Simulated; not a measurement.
Program: an electronic-structure code.

Input:

```yaml
crystal:
  lattice:
    - [7.113787, 0.0, 0.0]
    - [0.0, 7.113787, 0.0]
    - [0.0, 0.0, 7.113787]
  atoms:
    - { symbol: O, position: [0.6827228, 0.36934687, 0.4039842] }
    - { symbol: H, position: [0.66229031, 0.46823017, 0.31338367] }
    - { symbol: H, position: [0.76286481, 0.2786027, 0.33465098] }
    - { symbol: O, position: [-0.05946899, 0.13480012, 0.24060476] }
    - { symbol: H, position: [-0.10702788, 0.19831998, 0.12017215] }
    - { symbol: H, position: [-0.14210416, 0.01834275, 0.24597015] }
    - { symbol: O, position: [0.35314061, 0.57199101, 0.15014178] }
    - { symbol: H, position: [0.32569983, 0.5428106, 0.0215363] }
    - { symbol: H, position: [0.24785935, 0.51061439, 0.21832665] }
    - { symbol: O, position: [0.21274012, 0.41390117, 0.83976327] }
    - { symbol: H, position: [0.15824617, 0.32004246, 0.7552762] }
    - { symbol: H, position: [0.31144548, 0.46971647, 0.73583761] }
    - { symbol: O, position: [0.97853116, 0.6494357, 1.00369375] }
    - { symbol: H, position: [1.07501519, 0.7346745, 1.02169523] }
    - { symbol: H, position: [1.03284684, 0.53096344, 0.94435263] }
    - { symbol: O, position: [0.05837641, 0.74239704, 0.54903251] }
    - { symbol: H, position: [-0.03452236, 0.70276351, 0.45215975] }
    - { symbol: H, position: [0.16374333, 0.67313101, 0.4895657] }
    - { symbol: O, position: [0.52816639, -0.07187353, 0.55295123] }
    - { symbol: H, position: [0.61428402, -0.08459203, 0.44082532] }
    - { symbol: H, position: [0.43904541, 0.02324198, 0.50676263] }
    - { symbol: O, position: [0.43816685, 0.55824969, 0.61796335] }
    - { symbol: H, position: [0.47837702, 0.69370368, 0.60774637] }
    - { symbol: H, position: [0.52393375, 0.4755128, 0.54546284] }
    - { symbol: O, position: [0.22261519, 0.1296444, 0.50647052] }
    - { symbol: H, position: [0.15503777, 0.13418256, 0.38939195] }
    - { symbol: H, position: [0.17635412, 0.02015358, 0.57814935] }
    - { symbol: O, position: [0.67131344, 0.75520743, 0.2287783] }
    - { symbol: H, position: [0.55417703, 0.68102648, 0.19595278] }
    - { symbol: H, position: [0.77689998, 0.69683841, 0.15537251] }
    - { symbol: S, position: [0.55699281, 0.14872225, 1.04962302] }
    - { symbol: H, position: [0.59481626, 0.02282092, 0.90139908] }
    - { symbol: H, position: [0.43796971, 0.2582553, 0.95235583] }
basis:
  ecutwfc: 420.0
kpoints:
  mp_grid: { grid: [1, 1, 1] }
hamiltonian:
  xc: lda
scf:
  occupations: { method: fermi_dirac, width: 0.05 }
  lower_state_search: "off"
  max_iter: 54
md:
  timestep: 0.75
  n_steps: 25
  ensemble: nvt_nose_hoover
  temperature: 500.0
  initial_velocities: maxwell_boltzmann
  seed: 837821
  nose_hoover: { tau: 50.0, chain_length: 3 }
  masses: [{ species: O, mass: 0.0 }]
```

Run as:

```bash
$ dft run input.yaml --threads 1 --pin off --max-ram 3072MiB --backend cpu --events-out ev --progress --plain --runs-dir out
```

**Question.** What happens when this is run?

**Answer.** The input was rejected before any iteration.

```
Error: invalid value for `md.masses[].mass`: must be finite and > 0; got 0 u
```

Timing: the LDA dynamics run behind this (33 atoms in its input) lasted 0.02 s of wall time on one thread of Intel Xeon Platinum 8488C (Sapphire Rapids). The host was shared, so the time is rough. The program was a development build.
